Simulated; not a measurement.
`CS[S][GeH3]` + `CN[SiH2]F` → `C[N]([GeH3])[SiH2]F` + `CSS`  (ligand exchange at a Ge–S bond)

Calculated with an electronic-structure code (gas phase, PBE0-D4/def2-TZVP geometries, no zero-point term in ΔE). CCSD(T)/CBS adds triple-zeta CCSD(T) − MP2 to the extrapolated MP2 energy (def2 sets, frozen cores). DFT in def2-TZVPP. B3LYP here is the variant with VWN-RPA as its local correlation; programs differ in this. HSE06 is defined as in plane-wave codes. For Ge outer-core shells are correlated without core-valence functions, which leaves a few kJ/mol of doubt a bond. Scalar relativity is left out up to krypton. Each species was taken in one conformer, which may not be the lowest.

| level | ΔE (kJ/mol) |
| --- | --- |
| PBE-D4 | 48.3 |
| BLYP-D4 | 44.1 |
| r2SCAN-D4 | 45.1 |
| HSE06-D4 | 47.5 |
| PBE-QIDH | 42.6 |
| B3LYP | 45.7 |
| RPA@PBE/def2-TZVPP | 29.8 |
| CCSD(T)/def2-SVP | 33.2 |

**Question.** What does CCSD(T)/CBS give? (Estimate.)

**Answer.** The program gave: +38.9 kJ/mol. The listed levels differ from it by 9.4, 5.2, 6.2, 8.6, 3.7, 6.8, -9.1, -5.7 kJ/mol.

Largest T1 diagnostic among the species: 0.012.

From BLYP to BHLYP (50 % exact exchange), in def2-TZVPP and without D4, ΔE moves by −3.5 kJ/mol. Leaving LDA and LC-ωPBE aside and taking each functional with its dispersion term where it has one, the values, not all of them listed here, spread over 9.2 kJ/mol, from ωB97X-V to PBE-D4. LDA lies −4.6 kJ/mol from PBE without D4.

CCSD(T)/CBS has its own doubt, a few kJ/mol and more with outer-core shells, so smaller differences from it don't rank the levels.

Wall times of runs on species here (7 to 13 atoms): BLYP-D4/def2-TZVPP single point (4 runs), 1.6 to 8 s each on 2 to 4 threads, plus one NVIDIA H100 GPU for one of the runs; PBE0-D4/def2-TZVP vibrational analysis (4 runs), 57 s to 3.2 min each on 2 to 4 threads, plus one NVIDIA H100 GPU for one of the runs. They ran on AMD EPYC 7R13 or Arm Neoverse V1 (where recorded). Some hosts and some GPUs were shared, so the times are rough. The program was a development build.
